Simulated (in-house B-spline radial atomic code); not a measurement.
Settings and results of a run for Re5+. Computed with a B-spline radial code for spherical atoms: scalar-relativistic (X2C) B3LYP, spin-polarised, spherical fractional occupations, Fermi nucleus of rms radius 5.3698 fm.

Command:
```bash
python run_scf.py task.json out
```
Settings (nuclear radius in fm, mass in u):
```
Z                75
configuration    [Xe] 4f14 5d2
hamiltonian      x2c
method           b3lyp
spin_polarised   True
nucleus          fermi
rms_radius       5.3698
atomic_mass      186.95575
speed_of_light   137.035999084
```

Output (hartree, bohr):
```
 radial grid: 68 intervals, B-splines of order 8, outer radius 25.4386 bohr

 iter        energy (Eh)    residual
    1      -16686.241335    5.24e-01
    2      -16687.608988    1.82e-01
    3      -16688.526995    5.62e-02
    4      -16688.561547    1.35e-02
    5      -16688.562622    8.64e-03
    6      -16688.564606    2.06e-03
    7      -16688.564652    2.75e-04
    8      -16688.564653    2.28e-05
    9      -16688.564653    9.07e-07
   10      -16688.564653    2.29e-08

 total energy                    -16688.56465
 kinetic                           18880.4786
 electron-nucleus                 -41613.3556
 Hartree                            6379.2717
 exact exchange                      -65.8462
 exchange-correlation               -269.1131

 orbital      occ     eigenvalue          <r>       <r^2>       <1/r>       r_max
 1s up      1.000     -2631.3808    0.0172264 0.000416563     97.6034     0.01029
 1s down    1.000     -2631.3811    0.0172264 0.000416563     97.6034     0.01029
 2s up      1.000      -459.1328    0.0754016  0.00678941      22.822     0.06435
 2s down    1.000      -459.1266    0.0754013  0.00678937     22.8222     0.06435
 2p up      3.000      -402.4251    0.0677661  0.00562844     19.0167     0.05242
 2p down    3.000      -402.4197    0.0677656  0.00562837     19.0168     0.05242
 3s up      1.000      -108.5085     0.196858   0.0444537     8.20941      0.1821
 3s down    1.000      -108.5067     0.196855   0.0444524     8.20945      0.1821
 3p up      3.000       -91.6366     0.197046   0.0451296     7.19875        0.18
 3p down    3.000       -91.6345     0.197043   0.0451279     7.19879        0.18
 3d up      5.000       -71.8103     0.179198   0.0376398      6.6972      0.1468
 3d down    5.000       -71.8058     0.179201   0.0376411     6.69704      0.1468
 4s up      1.000       -24.6658     0.440673    0.219432     3.40395      0.4132
 4s down    1.000       -24.6595     0.440697    0.219449     3.40354      0.4132
 4p up      3.000       -19.0804     0.467652    0.248938     3.00382      0.4327
 4p down    3.000       -19.0742     0.467657    0.248925     3.00351      0.4327
 4d up      5.000       -11.8795     0.500213    0.289897     2.65172      0.4438
 4d down    5.000       -11.8714     0.500149    0.289764     2.65164      0.4439
 5s up      1.000        -5.4751      1.02851     1.18484      1.3252       0.938
 5s down    1.000        -5.4214      1.02433      1.1754      1.3325      0.9352
 5p up      3.000        -4.0118        1.173     1.54775     1.12308       1.051
 5p down    3.000        -3.9409      1.16871     1.53757     1.12924       1.047
 4f up      7.000        -3.9401     0.576467     0.41061      2.1697      0.4172
 4f down    7.000        -3.9293     0.574105    0.406386     2.17491       0.417
 5d up      2.000        -2.2106      1.54023     2.69842    0.831214       1.325
```


Caution: exact exchange at fractional occupations of open shells leaves self-interaction of up to several eV.

One-electron X2C: radii and densities carry no picture-change correction, so inner-shell <1/r> comes out high (for 1s by about 2 % at Z = 33, 5 % at 54, 10 % at 75, 30 % at 118) and <r> low.

The calculation behind this took 0.38 s on one thread (processor not recorded).
